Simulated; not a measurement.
Results of a calculation; reference values are marked as such.
All-electron atom: Cm III in [Rn] 5f7 7d1 (not the ground configuration). Level of theory: Dirac Kohn-Sham, PBE, spin-unpolarised, spherical densities, finite nucleus; open shells are shared between the two j in proportion to 2j + 1; Fermi nuclear charge, rms radius 5.8153 fm (a radial shooting solver on a logarithmic mesh with Libxc functionals).

Spin-orbit splittings of the eigenvalues, e(l+1/2) - e(l-1/2), with zeta = 2 splitting/(2l+1) and mean radii in bohr:

| shell | occ. | splitting (eV) | zeta (eV) | <r> j=l-1/2 | <r> j=l+1/2 |
|---|---|---|---|---|---|
| 2p | 6 | 4739 | 3159 | 0.04254 | 0.05333 |
| 3p | 6 | 1104 | 736.1 | 0.1292 | 0.1486 |
| 3d | 10 | 218.5 | 87.39 | 0.1278 | 0.1334 |
| 4p | 6 | 294.0 | 196.0 | 0.2961 | 0.3337 |
| 4d | 10 | 53.29 | 21.31 | 0.3287 | 0.3397 |
| 4f | 14 | 14.39 | 4.111 | 0.3250 | 0.3303 |
| 5p | 6 | 73.19 | 48.79 | 0.6352 | 0.7148 |
| 5d | 10 | 10.94 | 4.375 | 0.7896 | 0.8172 |
| 5f | 7 | 1.421 | 0.4060 | 1.189 | 1.222 |
| 6p | 6 | 12.14 | 8.092 | 1.490 | 1.721 |
| 7d | 1 | 0.1757 | 0.07030 | 5.942 | 6.057 |

Run time: the calculation behind this needed 0.3 s of wall time on one thread (processor not recorded).
